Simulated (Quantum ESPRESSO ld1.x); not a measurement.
The numbers below are computed, except where a source is named.
The californium ion Cf3+, 95 electrons, occupied as [Rn] 5f9.

Level of theory: scalar-relativistic Kohn-Sham, LDA (Slater exchange, VWN5 correlation), spin-polarised, spherical densities, point nucleus; open shells are filled with parallel spins first (ld1.x of Quantum ESPRESSO 7.5).

Energy parts (Ry):
| part | energy |
|---|---|
| total | -65856.490 |
| kinetic | 79966.628 |
| electron-nucleus | -168875.825 |
| Hartree | 24080.092 |
| exchange-correlation | -1027.386 |

Orbitals (lengths in bohr, moments of r in powers of bohr; <r^-3> diverges for s and p1/2):
orbital  occ.  eigenvalue (Ry)  <r^-3>
1s down     1         -9978.67       -
1s up       1         -9978.67       -
2s up       1         -1914.14       -
2s down     1         -1914.14       -
2p up       3         -1550.19   62490
2p down     3         -1550.19   62490
3s up       1         -494.485       -
3s down     1         -494.437       -
3p up       3         -395.070   15540
3p down     3         -395.019   15540
3d up       5         -317.700    1622
3d down     5         -317.659    1622
4s up       1         -132.059       -
4s down     1         -132.023       -
4p up       3         -99.7067    4228
4p down     3         -99.6737    4227
4d up       5         -70.2795   407.1
4d down     5         -70.2430   407.1
4f up       7         -40.1240   93.36
4f down     7         -40.0734   93.38
5s up       1         -31.8757       -
5s down     1         -31.7236       -
5p up       3         -21.5579    1078
5p down     3         -21.3701    1084
5d up       5         -11.5835   86.66
5d down     5         -11.3693   87.18
6s up       1         -6.34052       -
6s down     1         -6.15361       -
6p up       3         -3.86127   175.8
6p down     3         -3.72606   168.9
5f up       7         -2.52103   10.42
5f down     2         -2.31634   10.22
7s up       0         -1.78208       -
6d up       0         -1.76331   7.822
7s down     0         -1.74785       -
6d down     0         -1.70079   7.213

The highest occupied level is 5f down at -31.515 eV. Spin moment in Bohr magnetons: 5. The density falls to 0.001 e/bohr^3 at r = 3.37 bohr. Summed over all electrons, <r^2> = 49.17 bohr^2, which gives a Langevin (diamagnetic) susceptibility term of -38.9 x 10^-6 cm^3/mol. For comparison, the ionisation energy in NIST's Atomic Spectra Database is 37.7 eV (semi-empirical). In exact Kohn-Sham theory the highest level is minus the ionisation energy, but local and semilocal functionals leave it too shallow, through self-interaction and a potential that decays too fast; potentials with the right tail come closer.

Beside tabulated values, note that scalar-relativistic runs lack spin-orbit coupling.

Time and hardware: the run behind this needed 1.1 s of wall time on one thread (processor not recorded).
